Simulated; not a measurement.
Values are calculated unless marked as measured or tabulated.
The bismuth ion Bi3+, 80 electrons, occupied as [Xe] 4f14 5d9.75 6s2 7s0.25 (fractional occupations, a model configuration). Level of theory: scalar-relativistic Kohn-Sham, XLYP, spin-unpolarised, spherical densities, finite nucleus; Fermi nuclear charge, rms radius 5.5211 fm (a radial shooting solver on a logarithmic mesh with Libxc functionals).

Normalised radial functions P(r) = r R(r), r in bohr:

r,4d,5d
0.0007093,0.0000,0.0000
0.001137,0.0000,0.0000
0.001838,0.0002,0.0001
0.002946,0.0006,0.0002
0.004761,0.0022,0.0008
0.007634,0.0075,0.0028
0.01224,0.0253,0.0093
0.01978,0.0818,0.0300
0.03171,0.2326,0.0852
0.05124,0.5572,0.2031
0.08215,0.9546,0.3421
0.1328,0.8352,0.2753
0.2128,-0.4209,-0.2056
0.3412,-1.6713,-0.5195
0.5514,-1.2342,0.1606
0.8841,-0.2968,0.9707
1.429,-0.0170,0.8160
2.291,-0.0001,0.2734
3.702,0.0000,0.0295
5.935,0.0000,0.0006
9.514,0.0000,0.0000

4d: eigenvalue -460.66 eV, 1 radial node at r = 0.188 bohr, <r> = 0.422 bohr, 90 % of the charge inside 0.628 bohr. 5d: eigenvalue -56.815 eV, 2 radial nodes at r = 0.180, 0.511 bohr, <r> = 1.21 bohr, 90 % of the charge inside 1.81 bohr.

Time and hardware: the run behind this took 0.18 s (wall time) on one thread (processor not recorded).
